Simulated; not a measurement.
Species: K. Configuration: [Ar] 4s1.

All-electron calculation, non-relativistic Kohn-Sham, PBE, spin-polarised, spherical densities, point nucleus; open shells are filled with parallel spins first. Program: a radial shooting solver on a logarithmic mesh with Libxc functionals.

Energy parts (hartree):
total: -599.71047
kinetic: 599.07073
electron-nucleus: -1423.17553
Hartree: 257.60024
exchange-correlation: -33.20591

Orbitals (lengths in bohr, moments of r in powers of bohr; r(max) is where P^2 peaks; r(90%) holds 90 % of the orbital's charge):
orbital  occ.  eigenvalue (hartree)  r(90%)   r(max)      <r>
1s up       1             -128.8021   0.145  0.05352  0.08155
1s down     1             -128.8017   0.145  0.05352  0.08155
2s up       1             -12.87775   0.608   0.3202   0.3900
2s down     1             -12.87727   0.608   0.3202   0.3900
2p up       3             -10.28468   0.580   0.2635   0.3514
2p down     3             -10.28424   0.580   0.2635   0.3514
3s up       1              -1.28609    1.92    1.083    1.276
3s down     1              -1.28401    1.92    1.083    1.274
3p up       3              -0.69152    2.25    1.158    1.438
3p down     3              -0.68842    2.24    1.157    1.433
4s up       1              -0.09313    7.47    4.187    4.947

The highest occupied level is 4s up at -2.534 eV. Virial ratio -V/T = 2.00107. The electron density at the nucleus is 4545 e/bohr^3.

Time and hardware: the run behind this took 0.23 s on one thread (processor not recorded).
